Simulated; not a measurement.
The numbers below are computed, except where a source is named.
Species: the radium ion Ra2+. Configuration: [Rn]. Code: a radial shooting solver on a logarithmic mesh with Libxc functionals. Model: scalar-relativistic Kohn-Sham, LDA (Slater exchange, Perdew-Wang correlation), spin-polarised, spherical densities, finite nucleus; Fermi nuclear charge, rms radius 5.7211 fm.

Local quantities along the radius. ELF = 1/(1 + alpha^2) is the electron localisation function; alpha = (tau - tau_W)/tau_unif compares the Pauli kinetic energy density with that of the uniform gas (summed over spins); s = |grad rho|/(2 (3 pi^2)^(1/3) rho^(4/3)) is the reduced gradient; 4 pi r^2 rho is in e/bohr; -r V(r) is the screened charge that the Kohn-Sham potential of spin up presents (atomic units). tau is taken from the large components.

r (bohr)     ELF    alpha       s  4 pi r^2 rho  -r V(r)
0.0008955  1.000  0.02089  0.9766         15.03    87.47
0.001204   0.999  0.02338  0.8474         22.43    87.28
0.001619   0.999  0.02716  0.7528         32.83    87.02
0.002176   0.999  0.03306  0.6875         46.82    86.68
0.002926   0.998  0.04271  0.6482         64.47    86.22
0.003934   0.996  0.05954  0.6327         84.80    85.62
0.005289   0.992  0.09133  0.6404         105.0    84.83
0.007111   0.976   0.1575  0.6706         120.2    83.80
0.009561   0.913   0.3080  0.7157         125.3    82.48
0.01285    0.701   0.6537  0.7391         119.4    80.81
0.01728    0.401    1.221  0.6417         111.1    78.69
0.02324    0.355    1.347  0.4012         117.1    76.07
0.03149    0.586   0.8409  0.2807         145.3    72.74
0.04234    0.742   0.5904  0.3543         169.6    68.81
0.05692    0.618   0.7867  0.4673         158.3    64.15
0.07653    0.357    1.343  0.3768         135.0    58.76
0.1029     0.526   0.9499  0.2049         150.3    52.66
0.1383     0.707   0.6430  0.3410         158.3    45.99
0.186      0.409    1.202  0.4638         111.5    38.98
0.2501     0.409    1.202  0.1669         100.6    31.82
0.3362     0.715   0.6318  0.2834         112.0    24.91
0.452      0.522   0.9572  0.5362         68.80    18.91
0.6077     0.346    1.376  0.3991         37.79    14.03
0.817      0.655   0.7262  0.4094         30.16    10.11
1.107      0.468    1.066  0.6349         16.64    7.056
1.489      0.409    1.202  0.5685         8.920    5.019
2.002      0.727   0.6135  0.7106         5.441    3.759
2.691      0.700   0.6543   1.367         2.079    3.039
3.618      0.274    1.628   3.255        0.3620    2.604
4.864      0.014    8.344   10.44       0.02284    2.291
6.54       0.000    102.2   50.58     0.0003893    2.094

On this mesh the ELF has minima near r = 0.020, 0.077, 0.22, 0.53, 1.3 bohr, which separate the shells, and maxima near 0.042 (0.74), 0.14 (0.71), 0.34 (0.71), 0.82 (0.65), 2.3 (0.76).

Self-consistent cycle (total energy in hartree, residual of the potential): 1: -24934.83488, 2e+01; 2: -24947.52833, 9e+00; 3: -24949.89404, 9e-01; 4: -24949.60802, 3e-01; 5: -24949.62130, 5e-02; 6: -24949.62642, 9e-03; 7: -24949.62657, 5e-03; 8: -24949.62655, 9e-04; 9: -24949.62655, 2e-06; 10: -24949.62655, 7e-07; 11: -24949.62655, 4e-06; 12: -24949.62655, 4e-08; 13: -24949.62655, 2e-08; 14: -24949.62655, 6e-09.

The calculation behind this needed 0.39 s on one thread of Arm Neoverse N1. The host was shared with other jobs.
